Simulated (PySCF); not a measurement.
Level of theory: B3LYP-D3(BJ)/def2-TZVP // BP86-D3(BJ)/def2-SVP in PySCF 2.14.0. All species are isolated molecules in the gas phase. B3LYP has the VWN-RPA correlation part, as in Gaussian. 

Reference species: [Ti(CH3)4] (neutral, multiplicity 1).

```yaml
HOMO–LUMO gap: 5.62 eV
coordination_number: 4
charge on the central atom (meta-Löwdin): 1.30 e
```

Changed species: [Ti(F)(CH3)3] (3 of 4 F replaced by CH3; the reference has 4 of 4 F replaced by CH3).

**Question.** What does the change do to the HOMO–LUMO gap, coordination number and charge on the central atom (meta-Löwdin)?

**Answer.** the HOMO–LUMO gap hardly moves; the coordination number stays essentially unchanged; the charge on the central atom (meta-Löwdin) increases by 0.09 e, to 1.39 e.
